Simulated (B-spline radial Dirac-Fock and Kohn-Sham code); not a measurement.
Model: independent-particle rates on relativistic LDA orbitals of the hole state (multipoles up to L = 3, Coulomb Auger matrix elements, transition energies from Dirac-Fock). Program: a radial atomic solver. Free neutral atoms.

Q: Order these holes by fluorescence yield, smallest first.
A. Hs M5 (3d5/2)
B. Cd K (1s)
C. Eu M4 (3d3/2)
D. C K (1s)
E. Ts L3 (2p3/2)

A: D (0.00239), C (0.00489), A (0.0821), E (0.630), B (0.841).

Values without a named source are computed, but for edge energies of neutral atoms, which are taken from tables.
